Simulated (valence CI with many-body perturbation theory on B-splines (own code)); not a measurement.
Db XCIII: electric-dipole lines

Computed by relativistic CI+MBPT: three valence electrons over a frozen Dirac-Fock core [Ne], radial functions for each j: 11 s, 11 p, 10 d, 8 f, 5 g, 2 h, with the one-electron correlation potential Σ1 (screened to all orders), the two-electron term Σ2, the three-electron term Σ3, Breit, model QED; selected single and double excitations, second order for the rest, scaled by the run's own slope (own B-spline code, finite nucleus).

The last digits are not significant, and no measured levels were compared; by estimate large intervals hold to a few tenths of a per cent, small ones and those within an open d or f shell to about a per cent.

Lines 1 to 50 of 555 in falling wavelength, among levels below 669.66 Ry, chosen from the strongest by gf and those to the six lowest levels. Wavelengths and rates use the calculated energies. Electric multipoles are in the length gauge with retardation, E1 and E2 with the static RPA response of the core. Weak lines are less certain than strong ones. Lines between different terms over intervals too small for the method are left out, as are lines whose strength nearly cancels. The highest levels of a list are the least certain.

Levels are named by their leading jj configuration (3d3/2^4 stands for four electrons in 3d with j = 3/2), which in mixed levels can hold well under half, so a name can repeat and another be missing. Letters in brackets count levels of one name in rising energy.

```
λ vac (nm)                          Upper                          Lower   A (s⁻¹)  S (a.u.)
     8.389             (3s^2 4f7/2) J=7/2             (3s^2 4d5/2) J=5/2  2.82e+10  6.57e-02
     4.931     (3s 3p1/2 3p3/2) J=3/2 [a]             (3s^2 3p3/2) J=3/2  4.01e+09  9.50e-04
     4.924             (3s^2 4f5/2) J=5/2             (3s^2 4d3/2) J=3/2  1.22e+11  4.32e-02
     4.521     (3s 3p1/2 3d3/2) J=3/2 [a]     (3s 3p1/2 3p3/2) J=3/2 [b]  3.00e+09  5.48e-04
     4.509         (3s 3p1/2 4d5/2) J=7/2             (3s^2 4d5/2) J=5/2  2.40e+11  8.70e-02
     4.407         (3s 3p1/2 3p3/2) J=5/2             (3s^2 3p3/2) J=3/2  3.95e+10  1.00e-02
     4.376         (3s 3p1/2 4d3/2) J=5/2             (3s^2 4d3/2) J=3/2  1.41e+11  3.50e-02
     4.323         (3s 3p1/2 4d5/2) J=3/2         (3s 3p1/2 4p3/2) J=1/2  1.27e+11  2.02e-02
     4.301          (3p1/2 3d5/2^2) J=9/2             (3s 3d5/2^2) J=7/2  7.28e+10  2.86e-02
     4.193     (3s 3p1/2 3d3/2) J=3/2 [a]         (3s 3p1/2 3p3/2) J=5/2  3.77e+09  5.48e-04
     4.095     (3s 3p1/2 3p3/2) J=3/2 [b]             (3s^2 3p3/2) J=3/2  6.31e+10  8.55e-03
     4.087     (3s 3p1/2 4d5/2) J=5/2 [b]     (3s 3p1/2 4p3/2) J=3/2 [b]  4.53e+11  9.15e-02
     4.075             (3s 3p1/2^2) J=1/2             (3s^2 3p1/2) J=1/2  1.01e+11  6.76e-03
     4.065     (3s 3p1/2 4d5/2) J=5/2 [a]     (3s 3p1/2 4p3/2) J=3/2 [a]  5.45e+11  1.08e-01
     4.045         (3s 3p1/2 3d3/2) J=5/2     (3s 3p1/2 3p3/2) J=3/2 [b]  2.94e+10  5.77e-03
     3.991          (3p1/2^2 3p3/2) J=3/2     (3s 3p1/2 3p3/2) J=3/2 [b]  8.96e+10  1.12e-02
     3.973             (3s^2 4d5/2) J=5/2             (3s^2 4p3/2) J=3/2  6.40e+11  1.19e-01
     3.957         (3s 3p1/2 4d5/2) J=7/2         (3s 3p1/2 4p3/2) J=5/2  3.14e+11  7.68e-02
     3.939     (3s 3p1/2 4d5/2) J=5/2 [b]         (3s 3p1/2 4p3/2) J=5/2  1.55e+11  2.80e-02
     3.911          (3p1/2 3d5/2^2) J=7/2             (3s 3d5/2^2) J=9/2  9.70e+10  2.29e-02
     3.904  (3p1/2 3d3/2 3d5/2) J=7/2 [b]         (3s 3d3/2 3d5/2) J=9/2  8.64e+10  2.03e-02
     3.808     (3s 3p1/2 3d3/2) J=3/2 [a]     (3s 3p1/2 3p3/2) J=3/2 [a]  2.19e+10  2.39e-03
     3.799          (3p1/2 3d5/2^2) J=9/2             (3s 3d5/2^2) J=9/2  6.13e+10  1.66e-02
     3.780         (3s 3p1/2 3d3/2) J=5/2         (3s 3p1/2 3p3/2) J=5/2  2.00e+10  3.20e-03
     3.768         (3s 3p1/2 3p3/2) J=1/2             (3s^2 3p3/2) J=3/2  7.45e+10  3.93e-03
     3.733          (3p1/2^2 3p3/2) J=3/2         (3s 3p1/2 3p3/2) J=5/2  1.32e+11  1.35e-02
     3.727  (3p1/2 3p3/2 3d3/2) J=5/2 [b]         (3s 3p3/2 3d3/2) J=7/2  1.16e+11  1.78e-02
     3.727          (3p1/2^2 3d3/2) J=3/2         (3s 3p1/2 3d3/2) J=5/2  1.63e+11  1.66e-02
     3.719      (3p1/2 3p3/2 3d5/2) J=7/2         (3s 3p3/2 3d5/2) J=9/2  1.12e+11  2.28e-02
     3.704          (3p1/2^2 3d5/2) J=5/2         (3s 3p1/2 3d5/2) J=7/2  1.49e+11  2.25e-02
     3.662      (3p1/2 3p3/2 3d5/2) J=9/2         (3s 3p3/2 3d5/2) J=9/2  7.87e+10  1.91e-02
     3.507         (3s 3p1/2 3d3/2) J=1/2     (3s 3p1/2 3p3/2) J=3/2 [b]  7.37e+09  3.14e-04
     3.425          (3p1/2^2 3p3/2) J=3/2     (3s 3p1/2 3p3/2) J=3/2 [a]  2.05e+10  1.62e-03
     3.284     (3s 3p1/2 3d3/2) J=3/2 [b]     (3s 3p1/2 3p3/2) J=3/2 [b]  1.90e+09  1.32e-04
     3.272             (3s^2 3d3/2) J=3/2             (3s^2 3p3/2) J=3/2  5.94e+08  4.11e-05
     3.107     (3s 3p1/2 3d3/2) J=3/2 [b]         (3s 3p1/2 3p3/2) J=5/2  3.69e+10  2.18e-03
     3.062         (3s 3p1/2 3d3/2) J=1/2     (3s 3p1/2 3p3/2) J=3/2 [a]  1.30e+10  3.69e-04
     1.815      (3p3/2 3d5/2^2) J=5/2 [a]          (3p3/2^2 3d5/2) J=3/2  5.31e+11  9.40e-03
     1.810          (3p1/2 3d5/2^2) J=9/2     (3s 3d3/2 3d5/2) J=7/2 [c]  3.43e+11  1.00e-02
     1.754             (3s 3d5/2^2) J=5/2     (3s 3p3/2 3d5/2) J=3/2 [b]  5.08e+11  8.12e-03
     1.745             (3s 3d5/2^2) J=9/2     (3s 3p3/2 3d5/2) J=7/2 [b]  4.74e+11  1.24e-02
     1.740      (3d3/2 3d5/2^2) J=7/2 [a]  (3p3/2 3d3/2 3d5/2) J=5/2 [c]  1.09e+12  2.26e-02
     1.735  (3p1/2 3d3/2 3d5/2) J=7/2 [b]             (3s 3d3/2^2) J=5/2  4.93e+11  1.01e-02
     1.731          (3p1/2 3d5/2^2) J=9/2     (3s 3d3/2 3d5/2) J=7/2 [b]  7.06e+11  1.81e-02
     1.729             (3s 3d5/2^2) J=7/2     (3s 3p3/2 3d5/2) J=5/2 [b]  2.42e+12  4.93e-02
     1.721          (3d3/2 3d5/2^2) J=9/2  (3p3/2 3d3/2 3d5/2) J=7/2 [c]  2.13e+12  5.37e-02
     1.719      (3d3/2 3d5/2^2) J=7/2 [b]  (3p3/2 3d3/2 3d5/2) J=5/2 [d]  1.06e+12  2.13e-02
     1.712         (3p3/2 3d5/2^2) J=11/2          (3p3/2^2 3d5/2) J=9/2  1.06e+12  3.14e-02
     1.709         (3d3/2 3d5/2^2) J=11/2  (3p3/2 3d3/2 3d5/2) J=9/2 [b]  2.60e+12  7.69e-02
     1.704     (3s 3d3/2 3d5/2) J=7/2 [c]     (3s 3p3/2 3d3/2) J=5/2 [c]  1.66e+12  3.24e-02
```

The run behind this took 81 s (wall time) on one thread of Intel Xeon Platinum 8559C (Emerald Rapids). The host was shared with other jobs, which can slow a run.
